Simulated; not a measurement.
Consider the redistribution: `[SiH3][SiH2][SiH2][SiH2][GeH2][SiH3]` + `FCO[SiH3]` → `[SiH3][SiH2][SiH2][SiH2][GeH3]` + `FCO[SiH2][SiH3]`.

Computed with an electronic-structure code on PBE0-D4/def2-TZVP structures; ΔE is electronic, products minus reactants. CCSD(T)/CBS adds triple-zeta CCSD(T) − MP2 to the extrapolated MP2 energy (def2 sets, frozen cores). Functionals use def2-TZVPP. For Ge outer-core shells are correlated without core-valence functions, which leaves a few kJ/mol of doubt a bond. Scalar relativity is left out up to krypton. One conformer a species, not always the lowest.

```json
{"level": "r2SCAN-D4", "ΔE (kJ/mol)": "26.0"}
{"level": "HF/def2-TZVPP", "ΔE (kJ/mol)": "24.6"}
{"level": "SCS-MP2/def2-TZVPP", "ΔE (kJ/mol)": "33.3"}
{"level": "CCSD/def2-TZVPP", "ΔE (kJ/mol)": "29.5"}
```

Q: What does CCSD(T)/CBS give? (An estimate is asked.)

A: Computed: +31.9 kJ/mol. The listed levels differ from it by -5.9, -7.3, 1.4, -2.4 kJ/mol.

Largest T1 diagnostic among the species: 0.013.

The D4 term adds +7.0 kJ/mol with B3LYP and +4.4 kJ/mol with PBE0; it sums over pairs of atoms, weighted by their polarisabilities, and B3LYP, whose exchange is more repulsive, gets the larger term. In def2-TZVPP, CCSD(T) changes the Hartree–Fock value by +5.8 kJ/mol (the triples alone add +0.8 kJ/mol) and MP2 changes it by +11.5 kJ/mol.

B3LYP here is the variant with VWN-RPA as its local correlation; programs differ in this.

CCSD(T)/CBS has its own doubt, a few kJ/mol and more with outer-core shells, so smaller differences from it don't rank the levels.

Wall times of runs on species here (9 to 20 atoms): PBE0-D4/def2-TZVPP single point (4 runs), 3.3 to 3.7 s each on 2 to 4 threads, plus one NVIDIA H100 GPU for 2 of the runs; PBE0-D4/def2-TZVP vibrational analysis, 2 min on 2 threads. The processor was Arm Neoverse V1 (where recorded). Some hosts and some GPUs were shared, and the program was a development build.
